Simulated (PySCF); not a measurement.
PySCF input file for C₃H₈As, SMILES [CH2][As](C)C, multiplicity 2, PBE/def2-TZVP. Coordinates come from a r2SCAN-D4/def2-SVP optimisation. The isomer is the one that the SMILES or the coordinates give; other isomers of the formula were not compared.

```python
import numpy as np
from pyscf import gto, scf, dft, lo
from pyscf.data import radii
from pyscf.prop.polarizability import uks as pol

mol = gto.M(
    atom='''
    C     0.56987348   -1.67552726   -0.00000000
    As   -0.43234947   -0.05955159   -0.00000000
    C     0.47069332    0.85762278    1.49580581
    C     0.47069332    0.85762279   -1.49580581
    H     0.71504808   -2.23247200    0.93235375
    H     0.71504808   -2.23247200   -0.93235375
    H     0.08392826    1.88473243    1.57450195
    H     0.24043496    0.32904012    2.43289773
    H     1.56057456    0.88214582    1.34909724
    H     0.24043497    0.32904013   -2.43289772
    H     1.56057456    0.88214583   -1.34909724
    H     0.08392827    1.88473243   -1.57450193
    ''',
    basis='def2-TZVP',
    charge=0,
    spin=1,
    max_memory=1600,
    verbose=4,
)
mf = dft.UKS(mol, xc='pbe').density_fit(auxbasis='def2-universal-jkfit')
mf.grids.level = 3
mf.conv_tol = 1e-10
mf.max_cycle = 100
mf.kernel()
fine, coarse = mf.grids, dft.Grids(mol).set(level=1).build(with_non0tab=True)
for _ in range(3):  # follow internal instabilities
    mf.grids = coarse
    mo, _, stable, _ = mf.stability(return_status=True, nroots=4)
    mf.grids = fine
    if stable:
        break
    mf.kernel(mf.make_rdm1(mo, mf.mo_occ))
mf.analyze()

# [left out here: the lines that compute and print the populations, bond orders and multipoles]
```

Program output:

```
PySCF version 2.14.0

[INPUT] verbose = 4
[INPUT] num. atoms = 12
[INPUT] num. electrons = 59
[INPUT] charge = 0
[INPUT] spin (= nelec alpha-beta = 2S) = 1
[INPUT] symmetry False subgroup None
[INPUT] Mole.unit = angstrom
[INPUT] Symbol           X                Y                Z      unit          X                Y                Z       unit  Magmom
[INPUT]  1 C      0.569873480000  -1.675527260000   0.000000000000 AA    1.076904802853  -3.166287635643   0.000000000000 Bohr   0.0
[INPUT]  2 As    -0.432349470000  -0.059551590000   0.000000000000 AA   -0.817022088401  -0.112536195382   0.000000000000 Bohr   0.0
[INPUT]  3 C      0.470693320000   0.857622780000   1.495805810000 AA    0.889481463462   1.620672172388   2.826663316433 Bohr   0.0
[INPUT]  4 C      0.470693320000   0.857622790000  -1.495805810000 AA    0.889481463462   1.620672191285  -2.826663316433 Bohr   0.0
[INPUT]  5 H      0.715048080000  -2.232472000000   0.932353750000 AA    1.351245037096  -4.218760660760   1.761893238711 Bohr   0.0
[INPUT]  6 H      0.715048080000  -2.232472000000  -0.932353750000 AA    1.351245037096  -4.218760660760  -1.761893238711 Bohr   0.0
[INPUT]  7 H      0.083928260000   1.884732430000   1.574501950000 AA    0.158601425511   3.561628110786   2.975377468094 Bohr   0.0
[INPUT]  8 H      0.240434960000   0.329040120000   2.432897730000 AA    0.454356225171   0.621795710794   4.597510398776 Bohr   0.0
[INPUT]  9 H      1.560574560000   0.882145820000   1.349097240000 AA    2.949058515364   1.667014001730   2.549424299007 Bohr   0.0
[INPUT] 10 H      0.240434970000   0.329040130000  -2.432897720000 AA    0.454356244068   0.621795729691  -4.597510379879 Bohr   0.0
[INPUT] 11 H      1.560574560000   0.882145830000  -1.349097240000 AA    2.949058515364   1.667014020627  -2.549424299007 Bohr   0.0
[INPUT] 12 H      0.083928270000   1.884732430000  -1.574501930000 AA    0.158601444409   3.561628110786  -2.975377430299 Bohr   0.0

nuclear repulsion = 277.83287012957
[...]
spin_pop of  11 H 2py       0.00001
spin_pop of  11 H 2pz       0.00000
 [note: PySCF takes these on meta-Lowdin orbitals]
 ** Mulliken Spin Density (per atom)  **
spin density of  0 C =      0.90270
spin density of  1 As =      0.05381
spin density of  2 C =      0.03916
spin density of  3 C =      0.03916
spin density of  4 H =     -0.02137
spin density of  5 H =     -0.02137
spin density of  6 H =      0.00053
spin density of  7 H =     -0.00142
spin density of  8 H =      0.00484
spin density of  9 H =     -0.00142
spin density of  10 H =      0.00484
spin density of  11 H =      0.00053
 ** Mulliken pop alpha/beta on meta-lowdin orthogonal AOs **
 ** Mulliken pop       alpha | beta **
pop of  0 C 1s        0.99992 | 0.99993
pop of  0 C 2s        0.59993 | 0.55724
pop of  0 C 3s        0.00194 | 0.00120
pop of  0 C 4s        0.00067 | 0.00062
pop of  0 C 5s        0.00005 | 0.00004
pop of  0 C 2px       0.85310 | 0.17432
pop of  0 C 2py       0.64038 | 0.49055
pop of  0 C 2pz       0.57349 | 0.55691
pop of  0 C 3px       0.01262 | 0.00063
pop of  0 C 3py       0.00415 | 0.00109
pop of  0 C 3pz       0.00086 | 0.00099
pop of  0 C 4px       0.00099 | 0.00018
pop of  0 C 4py       0.00012 | 0.00006
pop of  0 C 4pz       0.00020 | 0.00020
pop of  0 C 3dxy      0.00077 | 0.00145
pop of  0 C 3dyz      0.00047 | 0.00041
pop of  0 C 3dz^2     0.00065 | 0.00093
pop of  0 C 3dxz      0.00002 | 0.00004
pop of  0 C 3dx2-y2    0.00028 | 0.00080
pop of  0 C 4dxy      0.00008 | 0.00006
pop of  0 C 4dyz      0.00014 | 0.00016
pop of  0 C 4dz^2     0.00001 | 0.00002
pop of  0 C 4dxz      0.00007 | 0.00007
pop of  0 C 4dx2-y2    0.00004 | 0.00004
pop of  0 C 4f-3      0.00010 | 0.00011
pop of  0 C 4f-2      0.00005 | 0.00014
pop of  0 C 4f-1      0.00048 | 0.00039
pop of  0 C 4f+0      0.00001 | 0.00007
pop of  0 C 4f+1      0.00006 | 0.00005
pop of  0 C 4f+2      0.00006 | 0.00013
pop of  0 C 4f+3      0.00014 | 0.00033
pop of  1 As 1s        0.99999 | 0.99999
pop of  1 As 2s        0.99981 | 0.99981
pop of  1 As 3s        0.99936 | 0.99934
pop of  1 As 4s        0.79697 | 0.77047
pop of  1 As 5s        0.00191 | 0.00132
pop of  1 As 6s        0.00072 | 0.00068
pop of  1 As 2px       0.99999 | 0.99999
pop of  1 As 2py       0.99998 | 0.99998
pop of  1 As 2pz       0.99998 | 0.99998
pop of  1 As 3px       0.99989 | 0.99989
pop of  1 As 3py       0.99987 | 0.99987
pop of  1 As 3pz       0.99987 | 0.99987
pop of  1 As 4px       0.67540 | 0.63310
pop of  1 As 4py       0.39654 | 0.41089
pop of  1 As 4pz       0.39641 | 0.40162
pop of  1 As 5px       0.00096 | 0.00092
pop of  1 As 5py       0.00335 | 0.00348
pop of  1 As 5pz       0.00301 | 0.00299
pop of  1 As 6px       0.00040 | 0.00037
pop of  1 As 6py       0.00181 | 0.00179
pop of  1 As 6pz       0.00155 | 0.00154
pop of  1 As 3dxy      0.99975 | 0.99974
pop of  1 As 3dyz      0.99972 | 0.99972
pop of  1 As 3dz^2     0.99973 | 0.99973
pop of  1 As 3dxz      0.99976 | 0.99977
pop of  1 As 3dx2-y2    0.99977 | 0.99976
pop of  1 As 4dxy      0.00330 | 0.00211
pop of  1 As 4dyz      0.00128 | 0.00124
pop of  1 As 4dz^2     0.00120 | 0.00113
pop of  1 As 4dxz      0.00173 | 0.00191
pop of  1 As 4dx2-y2    0.00385 | 0.00128
pop of  1 As 5dxy      0.00011 | 0.00010
pop of  1 As 5dyz      0.00028 | 0.00028
pop of  1 As 5dz^2     0.00024 | 0.00026
pop of  1 As 5dxz      0.00016 | 0.00015
pop of  1 As 5dx2-y2    0.00021 | 0.00015
pop of  1 As 6dxy      0.00009 | 0.00006
pop of  1 As 6dyz      0.00006 | 0.00006
pop of  1 As 6dz^2     0.00004 | 0.00004
pop of  1 As 6dxz      0.00005 | 0.00005
pop of  1 As 6dx2-y2    0.00003 | 0.00001
pop of  1 As 4f-3      0.00017 | 0.00006
pop of  1 As 4f-2      0.00000 | 0.00000
pop of  1 As 4f-1      0.00019 | 0.00018
pop of  1 As 4f+0      0.00005 | 0.00005
pop of  1 As 4f+1      0.00008 | 0.00008
pop of  1 As 4f+2      0.00003 | 0.00004
pop of  1 As 4f+3      0.00021 | 0.00022
pop of  2 C 1s        0.99993 | 0.99993
pop of  2 C 2s        0.55048 | 0.54167
pop of  2 C 3s        0.00099 | 0.00098
pop of  2 C 4s        0.00138 | 0.00089
pop of  2 C 5s        0.00012 | 0.00006
pop of  2 C 2px       0.56759 | 0.56337
pop of  2 C 2py       0.56886 | 0.56424
pop of  2 C 2pz       0.57454 | 0.55437
pop of  2 C 3px       0.00060 | 0.00054
pop of  2 C 3py       0.00098 | 0.00068
pop of  2 C 3pz       0.00089 | 0.00082
pop of  2 C 4px       0.00024 | 0.00022
pop of  2 C 4py       0.00016 | 0.00016
pop of  2 C 4pz       0.00011 | 0.00008
pop of  2 C 3dxy      0.00046 | 0.00044
pop of  2 C 3dyz      0.00049 | 0.00041
pop of  2 C 3dz^2     0.00034 | 0.00029
pop of  2 C 3dxz      0.00047 | 0.00050
pop of  2 C 3dx2-y2    0.00041 | 0.00042
pop of  2 C 4dxy      0.00005 | 0.00002
pop of  2 C 4dyz      0.00012 | 0.00007
pop of  2 C 4dz^2     0.00016 | 0.00015
pop of  2 C 4dxz      0.00003 | 0.00003
pop of  2 C 4dx2-y2    0.00014 | 0.00013
pop of  2 C 4f-3      0.00003 | 0.00003
pop of  2 C 4f-2      0.00002 | 0.00001
pop of  2 C 4f-1      0.00037 | 0.00037
pop of  2 C 4f+0      0.00004 | 0.00004
pop of  2 C 4f+1      0.00016 | 0.00014
pop of  2 C 4f+2      0.00007 | 0.00006
pop of  2 C 4f+3      0.00041 | 0.00036
pop of  3 C 1s        0.99993 | 0.99993
pop of  3 C 2s        0.55048 | 0.54167
pop of  3 C 3s        0.00099 | 0.00098
pop of  3 C 4s        0.00138 | 0.00089
pop of  3 C 5s        0.00012 | 0.00006
pop of  3 C 2px       0.56759 | 0.56337
pop of  3 C 2py       0.56886 | 0.56424
pop of  3 C 2pz       0.57454 | 0.55437
pop of  3 C 3px       0.00060 | 0.00054
pop of  3 C 3py       0.00098 | 0.00068
pop of  3 C 3pz       0.00089 | 0.00082
pop of  3 C 4px       0.00024 | 0.00022
pop of  3 C 4py       0.00016 | 0.00016
pop of  3 C 4pz       0.00011 | 0.00008
pop of  3 C 3dxy      0.00046 | 0.00044
pop of  3 C 3dyz      0.00049 | 0.00041
pop of  3 C 3dz^2     0.00034 | 0.00029
pop of  3 C 3dxz      0.00047 | 0.00050
pop of  3 C 3dx2-y2    0.00041 | 0.00042
pop of  3 C 4dxy      0.00005 | 0.00002
pop of  3 C 4dyz      0.00012 | 0.00007
pop of  3 C 4dz^2     0.00016 | 0.00015
pop of  3 C 4dxz      0.00003 | 0.00003
pop of  3 C 4dx2-y2    0.00014 | 0.00013
pop of  3 C 4f-3      0.00003 | 0.00003
pop of  3 C 4f-2      0.00002 | 0.00001
pop of  3 C 4f-1      0.00037 | 0.00037
pop of  3 C 4f+0      0.00004 | 0.00004
pop of  3 C 4f+1      0.00016 | 0.00014
pop of  3 C 4f+2      0.00007 | 0.00006
pop of  3 C 4f+3      0.00041 | 0.00036
pop of  4 H 1s        0.42153 | 0.44326
pop of  4 H 2s        0.00213 | 0.00224
pop of  4 H 3s        0.00133 | 0.00123
pop of  4 H 2px       0.00042 | 0.00003
pop of  4 H 2py       0.00016 | 0.00014
pop of  4 H 2pz       0.00022 | 0.00027
pop of  5 H 1s        0.42153 | 0.44326
pop of  5 H 2s        0.00213 | 0.00224
pop of  5 H 3s        0.00133 | 0.00123
pop of  5 H 2px       0.00042 | 0.00003
pop of  5 H 2py       0.00016 | 0.00014
pop of  5 H 2pz       0.00022 | 0.00027
pop of  6 H 1s        0.43328 | 0.43288
pop of  6 H 2s        0.00192 | 0.00181
pop of  6 H 3s        0.00122 | 0.00121
pop of  6 H 2px       0.00005 | 0.00005
pop of  6 H 2py       0.00027 | 0.00026
pop of  6 H 2pz       0.00005 | 0.00005
pop of  7 H 1s        0.43118 | 0.43271
pop of  7 H 2s        0.00194 | 0.00185
pop of  7 H 3s        0.00123 | 0.00123
pop of  7 H 2px       0.00003 | 0.00003
pop of  7 H 2py       0.00008 | 0.00009
pop of  7 H 2pz       0.00025 | 0.00023
pop of  8 H 1s        0.43670 | 0.43283
pop of  8 H 2s        0.00277 | 0.00185
pop of  8 H 3s        0.00135 | 0.00129
pop of  8 H 2px       0.00027 | 0.00028
pop of  8 H 2py       0.00003 | 0.00003
pop of  8 H 2pz       0.00006 | 0.00006
pop of  9 H 1s        0.43118 | 0.43271
pop of  9 H 2s        0.00194 | 0.00185
pop of  9 H 3s        0.00123 | 0.00123
pop of  9 H 2px       0.00003 | 0.00003
pop of  9 H 2py       0.00008 | 0.00009
pop of  9 H 2pz       0.00025 | 0.00023
pop of  10 H 1s        0.43670 | 0.43283
pop of  10 H 2s        0.00277 | 0.00185
pop of  10 H 3s        0.00135 | 0.00129
pop of  10 H 2px       0.00027 | 0.00028
pop of  10 H 2py       0.00003 | 0.00003
pop of  10 H 2pz       0.00006 | 0.00006
pop of  11 H 1s        0.43328 | 0.43288
pop of  11 H 2s        0.00192 | 0.00181
pop of  11 H 3s        0.00122 | 0.00121
pop of  11 H 2px       0.00005 | 0.00005
pop of  11 H 2py       0.00027 | 0.00026
pop of  11 H 2pz       0.00005 | 0.00005
In total            30.00000 | 29.00000
 [note: PySCF takes these on meta-Lowdin orbitals]
 ** Mulliken atomic charges   ( Nelec_alpha | Nelec_beta ) **
charge of  0C =     -0.48103  (     3.69187      2.78917 )
charge of  1As =      0.47410  (    16.28985     16.23605 )
charge of  2C =     -0.50212  (     3.27064      3.23148 )
charge of  3C =     -0.50212  (     3.27064      3.23148 )
charge of  4H =      0.12704  (     0.42580      0.44717 )
charge of  5H =      0.12704  (     0.42580      0.44717 )
charge of  6H =      0.12694  (     0.43680      0.43626 )
charge of  7H =      0.12914  (     0.43472      0.43614 )
charge of  8H =      0.12247  (     0.44118      0.43634 )
charge of  9H =      0.12914  (     0.43472      0.43614 )
charge of  10H =      0.12247  (     0.44118      0.43634 )
charge of  11H =      0.12694  (     0.43680      0.43626 )
Dipole moment(X, Y, Z, Debye):  0.52779,  0.58233,  0.00000
Mulliken charges [-0.4334  0.3016 -0.4667 -0.4667  0.1306  0.1306  0.1331  0.1354  0.1334
  0.1354  0.1334  0.1331] spin [ 0.9293  0.0504  0.031   0.031  -0.0329 -0.0329  0.0036 -0.0011  0.0096
 -0.0011  0.0096  0.0036]
lowdin charges [-0.4549  0.5708 -0.507  -0.507   0.1023  0.1023  0.1153  0.1175  0.1139
  0.1175  0.1139  0.1153] spin [7.687e-01 1.487e-01 3.260e-02 3.260e-02 2.000e-03 2.000e-03 1.900e-03
 3.000e-04 4.500e-03 3.000e-04 4.500e-03 1.900e-03]
meta_lowdin charges [-0.481   0.4741 -0.5021 -0.5021  0.127   0.127   0.1269  0.1291  0.1225
  0.1291  0.1225  0.1269] spin [ 9.027e-01  5.380e-02  3.920e-02  3.920e-02 -2.140e-02 -2.140e-02
  5.000e-04 -1.400e-03  4.800e-03 -1.400e-03  4.800e-03  5.000e-04]
bond order C1-As2: Mayer 1.202, Wiberg (Lowdin) 1.545
bond order C1-C3: Mayer 0.014, Wiberg (Lowdin) 0.130
bond order As2-C3: Mayer 0.958, Wiberg (Lowdin) 1.230
bond order C1-C4: Mayer 0.014, Wiberg (Lowdin) 0.130
bond order As2-C4: Mayer 0.958, Wiberg (Lowdin) 1.230
bond order C1-H5: Mayer 0.947, Wiberg (Lowdin) 0.962
bond order C1-H6: Mayer 0.947, Wiberg (Lowdin) 0.962
bond order C3-H7: Mayer 0.953, Wiberg (Lowdin) 0.931
bond order C3-H8: Mayer 0.955, Wiberg (Lowdin) 0.930
bond order C3-H9: Mayer 0.951, Wiberg (Lowdin) 0.928
bond order C4-H10: Mayer 0.955, Wiberg (Lowdin) 0.930
bond order C4-H11: Mayer 0.951, Wiberg (Lowdin) 0.928
bond order C4-H12: Mayer 0.953, Wiberg (Lowdin) 0.931
dipole / D [0.5278 0.5823 0.    ] traceless quadrupole (Buckingham) / D A [[-4.015  -0.5112 -0.    ]
 [-0.5112  1.0214  0.    ]
 [-0.      0.      2.9936]]
ESP charges [-0.4269  0.0452 -0.3734 -0.3734  0.1664  0.1664  0.1276  0.1418  0.1284
  0.1418  0.1284  0.1276]
Isotropic polarizability 71.8359363512
Polarizability anisotropy 17.3104770729
 [note: both in bohr^3; PySCF takes this anisotropy from the diagonal elements alone, leaving out xy = -3.95, so it is lower than the rotation-invariant anisotropy]
```

Self-consistency was reached.
